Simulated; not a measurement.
Rn XXX, configuration [Kr] 4d10 4f11. Method: scalar-relativistic Kohn-Sham, SCAN, spin-polarised, spherical densities, finite nucleus; open shells are filled with parallel spins first (spin-orbit coupling, left out, can overturn this in heavy ions); meta-GGA in the generalised Kohn-Sham scheme; Fermi nuclear charge, rms radius 5.6915 fm; computed with a radial shooting solver on a logarithmic mesh with Libxc functionals.

Normalised radial functions P(r) = r R(r), r in bohr:

```
   r/bohr * 4p up (the largest magnitude, 1.9, reaches the edge; | marks zero)
0.0007532                             *
0.0009808                             *
 0.001267                             *
  0.00165                             *
 0.002131                             *
 0.002753                             |*
 0.003585                             |*
  0.00463                             |*
 0.006029                             | *
 0.007788                             |  *
  0.01014                             |   *
   0.0131                             |     *
  0.01692                             |       *
  0.02204                             |         *
  0.02846                             |          *
  0.03706                             |          *
  0.04788                             |       *
  0.06185                             | *
  0.08053                      *      |
    0.104              *              |
   0.1355             *               |
    0.175                      *      |
    0.226                             |         *
   0.2943                             |                       *
   0.3802                             |                          *
    0.495                             |                  *
   0.6395                             |       *
   0.8327                             | *
    1.076                             *
    1.389                             *
    1.809                             *
```

4p up: eigenvalue -1640.8 eV, 2 radial nodes at r = 0.0660, 0.196 bohr, <r> = 0.371 bohr, 90 % of the charge inside 0.534 bohr.

The calculation behind this needed 0.22 s on one thread (processor not recorded).
